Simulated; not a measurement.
All-electron atom: Be I in [He] 2s2.

Method: non-relativistic Kohn-Sham, SCAN, spin-unpolarised, spherical densities, point nucleus; meta-GGA in the generalised Kohn-Sham scheme; computed with a radial shooting solver on a logarithmic mesh with Libxc functionals.

Energy parts (hartree):
| part | energy |
|---|---|
| total | -14.65022 |
| kinetic | 14.58398 |
| electron-nucleus | -33.65706 |
| Hartree | 7.16636 |
| exchange-correlation | -2.74349 |

Orbitals (lengths in bohr, moments of r in powers of bohr):
| orbital | occ. | eigenvalue (hartree) | <r^2> | <r> |
|---|---|---|---|---|
| 1s | 2 | -3.99085 | 0.2384 | 0.4184 |
| 2s | 2 | -0.21137 | 8.188 | 2.616 |

The highest occupied level is 2s at -5.752 eV. The electron density at the nucleus is 35.63 e/bohr^3.

Empty levels of this run are not shown, since the potential may be unsettled where no density lies.

The calculation behind this took 0.05 s (wall time) on one thread (processor not recorded).
